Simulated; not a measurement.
## Nudged elastic band run: BF₂H₃OS

Input:

```yaml
crystal:
  periodic: [false, false, false]
  atoms:
    - { symbol: B, position_ang: [-0.028027, -0.516908, -0.044344] }
    - { symbol: F, position_ang: [-0.410112, -1.087358, 1.078408] }
    - { symbol: F, position_ang: [1.23836, -0.213425, -0.177216] }
    - { symbol: O, position_ang: [-0.873139, -0.305362, -1.050937] }
    - { symbol: H, position_ang: [-1.771948, -0.531045, -0.86788] }
    - { symbol: S, position_ang: [-0.292226, 2.484926, 1.574968] }
    - { symbol: H, position_ang: [0.88523, 2.697795, 0.982824] }
    - { symbol: H, position_ang: [0.242362, 1.882077, 2.639678] }
basis:
  gaussian: { orbitals: def2-SVP }
hamiltonian:
  xc: hf
neb:
  order_check: false
  images: 9
  f_tol: 0.05
  max_iterations: 60
  final_atoms:
    - { symbol: B, position_ang: [-0.08802753, 0.62145781, -0.25828917] }
    - { symbol: F, position_ang: [-0.24907201, -0.50307675, 2.62278508] }
    - { symbol: F, position_ang: [1.07396181, 0.09019856, -0.5859595] }
    - { symbol: O, position_ang: [-1.23744539, 0.05335694, -0.61525558] }
    - { symbol: H, position_ang: [-1.15319061, -0.77816408, -1.05953628] }
    - { symbol: S, position_ang: [-0.14038425, 2.18925561, 0.69109641] }
    - { symbol: H, position_ang: [1.18020545, 2.35105382, 0.79750214] }
    - { symbol: H, position_ang: [-0.39554749, 0.38661808, 2.54315789] }
  initial_path:
    images:
      - { positions_ang: [[-0.028027, -0.516908, -0.044344], [-0.410112, -1.087358, 1.078408], [1.23836, -0.213425, -0.177216], [-0.873139, -0.305362, -1.050937], [-1.771948, -0.531045, -0.86788], [-0.292226, 2.484926, 1.574968], [0.88523, 2.697795, 0.982824], [0.242362, 1.882077, 2.639678]] }
      - { positions_ang: [[-0.01457266, -0.4193372, -0.02651195], [-0.36839825, -0.86051038, 1.20185053], [1.24336756, -0.19516132, -0.22977716], [-0.91153801, -0.24304271, -1.00696769], [-1.74764015, -0.58497784, -0.82798735], [-0.20104606, 2.40146509, 1.3930049], [0.81345778, 2.58515817, 1.18938407], [0.17686979, 1.72710619, 2.44250566]] }
      - { positions_ang: [[-0.00111833, -0.32176641, -0.0086799], [-0.3266845, -0.63366276, 1.32529306], [1.24837512, -0.17689765, -0.28233833], [-0.94993701, -0.18072343, -0.96299839], [-1.7233323, -0.63891067, -0.78809471], [-0.10986612, 2.31800418, 1.2110418], [0.74168556, 2.47252135, 1.39594413], [0.11137759, 1.57213539, 2.24533332]] }
      - { positions_ang: [[0.01233601, -0.22419561, 0.00915215], [-0.28497075, -0.40681514, 1.4487356], [1.25338268, -0.15863397, -0.33489949], [-0.98833602, -0.11840414, -0.91902908], [-1.69902445, -0.69284351, -0.74820206], [-0.01868618, 2.23454326, 1.0290787], [0.66991334, 2.35988452, 1.6025042], [0.04588538, 1.41716458, 2.04816097]] }
      - { positions_ang: [[0.02579035, -0.12662481, 0.02698421], [-0.243257, -0.17996752, 1.57217813], [1.25839024, -0.1403703, -0.38746065], [-1.02673503, -0.05608485, -0.87505977], [-1.67471661, -0.74677634, -0.70830941], [0.07249376, 2.15108235, 0.8471156], [0.59814111, 2.24724769, 1.80906427], [-0.01960682, 1.26219378, 1.85098863]] }
      - { positions_ang: [[0.03924468, -0.02905401, 0.04481626], [-0.20154326, 0.0468801, 1.69562066], [1.2633978, -0.12210662, -0.44002182], [-1.06513404, 0.00623443, -0.83109046], [-1.65040876, -0.80070918, -0.66841676], [0.1636737, 2.06762144, 0.6651525], [0.52636889, 2.13461087, 2.01562433], [-0.08509903, 1.10722297, 1.65381629]] }
      - { positions_ang: [[0.01379024, 0.10104835, -0.01580483], [-0.21104901, -0.06311127, 1.88105354], [1.22551061, -0.07964559, -0.46920935], [-1.09959631, 0.01565894, -0.78792349], [-1.55096513, -0.79620016, -0.74664067], [0.10286211, 2.09194827, 0.67034128], [0.65713621, 2.17789946, 1.77199989], [-0.14718872, 0.96310199, 1.83168461]] }
      - { positions_ang: [[-0.0116642, 0.23115071, -0.07642591], [-0.22055476, -0.17310264, 2.06648643], [1.18762341, -0.03718455, -0.49839689], [-1.13405858, 0.02508344, -0.74475651], [-1.4515215, -0.79169114, -0.82486457], [0.04205052, 2.11627511, 0.67553006], [0.78790352, 2.22118805, 1.52837545], [-0.20927841, 0.81898102, 2.00955293]] }
      - { positions_ang: [[-0.03711864, 0.36125308, -0.137047], [-0.23006051, -0.28309401, 2.25191931], [1.14973621, 0.00527649, -0.52758442], [-1.16852085, 0.03450794, -0.70158953], [-1.35207787, -0.78718212, -0.90308847], [-0.01876107, 2.14060194, 0.68071884], [0.91867083, 2.26447664, 1.28475102], [-0.2713681, 0.67486004, 2.18742125]] }
      - { positions_ang: [[-0.06257308, 0.49135544, -0.19766808], [-0.23956626, -0.39308538, 2.4373522], [1.11184901, 0.04773753, -0.55677196], [-1.20298312, 0.04393244, -0.65842256], [-1.25263424, -0.7826731, -0.98131238], [-0.07957266, 2.16492878, 0.68590763], [1.04943814, 2.30776523, 1.04112658], [-0.3334578, 0.53073906, 2.36528957]] }
      - { positions_ang: [[-0.08802753, 0.62145781, -0.25828917], [-0.24907201, -0.50307675, 2.62278508], [1.07396181, 0.09019856, -0.5859595], [-1.23744539, 0.05335694, -0.61525558], [-1.15319061, -0.77816408, -1.05953628], [-0.14038425, 2.18925561, 0.69109641], [1.18020545, 2.35105382, 0.79750214], [-0.39554749, 0.38661808, 2.54315789]] }
```

Run as:

```bash
$ dft run input.yaml --threads 1 --pin off --max-ram 2048MiB --backend cpu --events-out ev --progress --plain --runs-dir out
```

Output, in part (warnings, iteration lines, the closing report on the highest movable image, with atoms numbered from 0):

```
NEB end point (image 0): max|allowed force component| = 2.505e-2 eV/Å (the criterion of neb.relax_end_points is 1.000e-2)
NEB end point (image 10): max|allowed force component| = 9.250e-3 eV/Å (the criterion of neb.relax_end_points is 1.000e-2)
NEB iter   1: max|band force component| = 4.484e1 eV/Å  barrier→ = 8.5418 eV  barrier← = 7.4544 eV  Δτ_max = 0.2000 Å  (389 SCF iters)
NEB iter   2: max|band force component| = 9.372e0 eV/Å  barrier→ = 3.8374 eV  barrier← = 2.7501 eV  Δτ_max = 0.2000 Å  (363 SCF iters)
NEB iter   3: max|band force component| = 5.773e0 eV/Å  barrier→ = 3.0641 eV  barrier← = 1.9768 eV  Δτ_max = 0.2000 Å  (338 SCF iters)
NEB iter   4: max|band force component| = 1.972e0 eV/Å  barrier→ = 2.7165 eV  barrier← = 1.6291 eV  Δτ_max = 0.1980 Å  (317 SCF iters)
NEB iter   5: max|band force component| = 1.925e0 eV/Å  barrier→ = 2.3970 eV  barrier← = 1.3096 eV  Δτ_max = 0.2000 Å  (320 SCF iters)
NEB iter   6: max|band force component| = 1.737e0 eV/Å  barrier→ = 2.1858 eV  barrier← = 1.0985 eV  Δτ_max = 0.2000 Å  (317 SCF iters)
NEB iter   7: max|band force component| = 1.264e0 eV/Å  barrier→ = 2.5752 eV  barrier← = 1.4878 eV  Δτ_max = 0.1743 Å  (318 SCF iters)
NEB iter   8: max|band force component| = 1.709e0 eV/Å  barrier→ = 2.7980 eV  barrier← = 1.7106 eV  Δτ_max = 0.0882 Å  (320 SCF iters)
NEB iter   9: max|band force component| = 1.898e0 eV/Å  barrier→ = 2.7058 eV  barrier← = 1.6185 eV  Δτ_max = 0.0438 Å  (321 SCF iters)
NEB iter  10: max|band force component| = 1.093e0 eV/Å  barrier→ = 2.5915 eV  barrier← = 1.5041 eV  Δτ_max = 0.0437 Å  (329 SCF iters)
NEB iter  11: max|band force component| = 7.864e-1 eV/Å  barrier→ = 2.4641 eV  barrier← = 1.3767 eV  Δτ_max = 0.0436 Å  (326 SCF iters)
NEB iter  12: max|band force component| = 1.633e0 eV/Å  barrier→ = 2.3635 eV  barrier← = 1.2761 eV  Δτ_max = 0.0217 Å  (327 SCF iters)
NEB iter  13: max|band force component| = 8.271e-1 eV/Å  barrier→ = 2.2832 eV  barrier← = 1.1959 eV  Δτ_max = 0.0218 Å  (330 SCF iters)
NEB iter  14: max|band force component| = 1.244e0 eV/Å  barrier→ = 2.2243 eV  barrier← = 1.1369 eV  CI = image 5  Δτ_max = 0.0436 Å  (328 SCF iters)
NEB iter  15: max|band force component| = 1.055e0 eV/Å  barrier→ = 2.3476 eV  barrier← = 1.2603 eV  CI = image 5  Δτ_max = 0.0873 Å  (328 SCF iters)
NEB iter  16: max|band force component| = 8.659e-1 eV/Å  barrier→ = 2.5573 eV  barrier← = 1.4699 eV  CI = image 5  Δτ_max = 0.0875 Å  (322 SCF iters)
NEB iter  17: max|band force component| = 3.501e-1 eV/Å  barrier→ = 2.5856 eV  barrier← = 1.4983 eV  CI = image 5  Δτ_max = 0.0875 Å  (325 SCF iters)
NEB iter  18: max|band force component| = 2.593e-1 eV/Å  barrier→ = 2.5800 eV  barrier← = 1.4927 eV  CI = image 5  Δτ_max = 0.0866 Å  (328 SCF iters)
NEB iter  19: max|band force component| = 1.808e-1 eV/Å  barrier→ = 2.5771 eV  barrier← = 1.4897 eV  CI = image 5  Δτ_max = 0.0886 Å  (327 SCF iters)
NEB iter  20: max|band force component| = 1.931e-1 eV/Å  barrier→ = 2.5758 eV  barrier← = 1.4885 eV  CI = image 5  Δτ_max = 0.0436 Å  (325 SCF iters)
NEB iter  21: max|band force component| = 1.607e-1 eV/Å  barrier→ = 2.5747 eV  barrier← = 1.4873 eV  CI = image 5  Δτ_max = 0.0438 Å  (328 SCF iters)
NEB iter  22: max|band force component| = 1.346e-1 eV/Å  barrier→ = 2.5737 eV  barrier← = 1.4863 eV  CI = image 5  Δτ_max = 0.0435 Å  (329 SCF iters)
NEB iter  23: max|band force component| = 4.083e-1 eV/Å  barrier→ = 2.5733 eV  barrier← = 1.4859 eV  CI = image 5  Δτ_max = 0.0218 Å  (328 SCF iters)
NEB iter  24: max|band force component| = 1.306e-1 eV/Å  barrier→ = 2.5732 eV  barrier← = 1.4858 eV  CI = image 5  Δτ_max = 0.0434 Å  (334 SCF iters)
NEB iter  25: max|band force component| = 1.773e-1 eV/Å  barrier→ = 2.5731 eV  barrier← = 1.4858 eV  CI = image 5  Δτ_max = 0.0218 Å  (330 SCF iters)
NEB iter  26: max|band force component| = 1.172e-1 eV/Å  barrier→ = 2.5731 eV  barrier← = 1.4857 eV  CI = image 5  Δτ_max = 0.0434 Å  (327 SCF iters)
NEB iter  27: max|band force component| = 1.245e-1 eV/Å  barrier→ = 2.5731 eV  barrier← = 1.4857 eV  CI = image 5  Δτ_max = 0.0217 Å  (325 SCF iters)
NEB iter  28: max|band force component| = 1.347e-1 eV/Å  barrier→ = 2.5731 eV  barrier← = 1.4857 eV  CI = image 5  Δτ_max = 0.0218 Å  (324 SCF iters)
NEB iter  29: max|band force component| = 1.572e-1 eV/Å  barrier→ = 2.5731 eV  barrier← = 1.4857 eV  CI = image 5  Δτ_max = 0.0109 Å  (326 SCF iters)
NEB iter  30: max|band force component| = 1.686e-1 eV/Å  barrier→ = 2.5731 eV  barrier← = 1.4857 eV  CI = image 5  Δτ_max = 0.0218 Å  (320 SCF iters)
NEB iter  31: max|band force component| = 1.833e-1 eV/Å  barrier→ = 2.5731 eV  barrier← = 1.4857 eV  CI = image 5  Δτ_max = 0.0437 Å  (325 SCF iters)
NEB iter  32: max|band force component| = 1.653e-1 eV/Å  barrier→ = 2.5731 eV  barrier← = 1.4857 eV  CI = image 5  Δτ_max = 0.0439 Å  (323 SCF iters)
NEB iter  33: max|band force component| = 1.512e-1 eV/Å  barrier→ = 2.5731 eV  barrier← = 1.4857 eV  CI = image 5  Δτ_max = 0.0439 Å  (327 SCF iters)
NEB iter  34: max|band force component| = 6.846e-1 eV/Å  barrier→ = 2.5731 eV  barrier← = 1.4857 eV  CI = image 5  Δτ_max = 0.0217 Å  (323 SCF iters)
NEB iter  35: max|band force component| = 2.413e-1 eV/Å  barrier→ = 2.5731 eV  barrier← = 1.4857 eV  CI = image 5  Δτ_max = 0.0436 Å  (324 SCF iters)
NEB iter  36: max|band force component| = 2.288e-1 eV/Å  barrier→ = 2.5731 eV  barrier← = 1.4857 eV  CI = image 5  Δτ_max = 0.0439 Å  (326 SCF iters)
NEB iter  37: max|band force component| = 1.450e-1 eV/Å  barrier→ = 2.5731 eV  barrier← = 1.4857 eV  CI = image 5  Δτ_max = 0.0438 Å  (328 SCF iters)
NEB iter  38: max|band force component| = 1.473e-1 eV/Å  barrier→ = 2.5731 eV  barrier← = 1.4857 eV  CI = image 5  Δτ_max = 0.0218 Å  (330 SCF iters)
NEB iter  39: max|band force component| = 5.258e-2 eV/Å  barrier→ = 2.5731 eV  barrier← = 1.4857 eV  CI = image 5  Δτ_max = 0.0436 Å  (328 SCF iters)
NEB iter  40: max|band force component| = 5.043e-2 eV/Å  barrier→ = 2.5731 eV  barrier← = 1.4857 eV  CI = image 5  Δτ_max = 0.0435 Å  (330 SCF iters)
NEB iter  41: max|band force component| = 4.051e-1 eV/Å  barrier→ = 2.5731 eV  barrier← = 1.4857 eV  CI = image 5  Δτ_max = 0.0217 Å  (331 SCF iters)
NEB iter  42: max|band force component| = 7.667e-2 eV/Å  barrier→ = 2.5731 eV  barrier← = 1.4857 eV  CI = image 5  Δτ_max = 0.0435 Å  (329 SCF iters)
NEB iter  43: max|band force component| = 1.315e-1 eV/Å  barrier→ = 2.5731 eV  barrier← = 1.4857 eV  CI = image 5  Δτ_max = 0.0217 Å  (328 SCF iters)
NEB iter  44: max|band force component| = 1.181e-1 eV/Å  barrier→ = 2.5731 eV  barrier← = 1.4857 eV  CI = image 5  Δτ_max = 0.0217 Å  (329 SCF iters)
NEB iter  45: max|band force component| = 6.758e-2 eV/Å  barrier→ = 2.5731 eV  barrier← = 1.4857 eV  CI = image 5  Δτ_max = 0.0217 Å  (329 SCF iters)
NEB iter  46: max|band force component| = 7.194e-2 eV/Å  barrier→ = 2.5731 eV  barrier← = 1.4857 eV  CI = image 5  Δτ_max = 0.0109 Å  (329 SCF iters)
NEB iter  47: max|band force component| = 5.004e-2 eV/Å  barrier→ = 2.5731 eV  barrier← = 1.4857 eV  CI = image 5  Δτ_max = 0.0109 Å  (322 SCF iters)
NEB iter  48: max|band force component| = 4.771e-2 eV/Å  barrier→ = 2.5731 eV  barrier← = 1.4857 eV  CI = image 5  Δτ_max = 0.0000 Å  (810 SCF iters)
Total energy: -18978.25798966 eV, -697.4381171949 hartree
Atom 0 at     0.075914     0.163705     0.116453 Å, force    -0.000167     0.000136    -0.000016 eV/Å
Atom 1 at    -0.295394    -0.424495     1.552132 Å, force     0.000008    -0.000214     0.000030 eV/Å
Atom 2 at     1.370141    -0.018083    -0.064443 Å, force     0.000160    -0.000024    -0.000038 eV/Å
Atom 3 at    -0.790674    -0.242436    -0.829388 Å, force     0.000006    -0.000011     0.000046 eV/Å
Atom 4 at    -1.710965    -0.133947    -0.657877 Å, force    -0.000004     0.000011    -0.000039 eV/Å
Atom 5 at    -0.271869     2.056242     0.951483 Å, force     0.000005    -0.000093    -0.000025 eV/Å
Atom 6 at     1.001623     2.336788     1.239615 Å, force     0.000004    -0.000000     0.000001 eV/Å
Atom 7 at    -0.388278     0.672925     1.827527 Å, force    -0.000012     0.000196     0.000040 eV/Å
Dipole moment:    -0.314167     0.264151     0.317401 e Å
```

The forces met the threshold. The profile has 2 maxima (images 5, 8) with wells between them (image 7): this band takes more than one step, which may be the mechanism or a detour left from its start path. Neighbouring images differ by up to 1.5 eV, so the band resolves the path poorly. A vibrational analysis at the climbing image gives one clearly imaginary mode, 1546i cm⁻¹: a first-order saddle point. The orbitals stay closed-shell, which can raise the energy where a bond breaks towards radicals; this wasn't checked here.

Final band (atoms are numbered from 1 in the order of the input):

```tsv
image	path coordinate (Å)	energy (kcal/mol)	B1–F2 (Å)	S6–H8 (Å)	B1–S6 (Å)
0	0.00	0.0	1.32	1.34	3.42
1	0.52	0.1	1.32	1.33	3.40
2	1.04	1.0	1.32	1.33	3.26
3	1.55	5.0	1.33	1.33	2.95
4	2.07	23.8	1.37	1.37	2.46
5	2.59	59.3	1.60	1.64	2.10
6	3.94	27.1	2.97	2.49	1.85
7	5.30	26.2	3.52	2.43	1.85
8	6.65	31.7	3.21	3.31	1.83
9	8.01	25.8	2.97	3.36	1.82
10	9.37	25.1	3.10	2.60	1.83
```

Run time: 11 min on 1 thread of Arm Neoverse V1, on a shared host, peak memory 0.16 GiB.
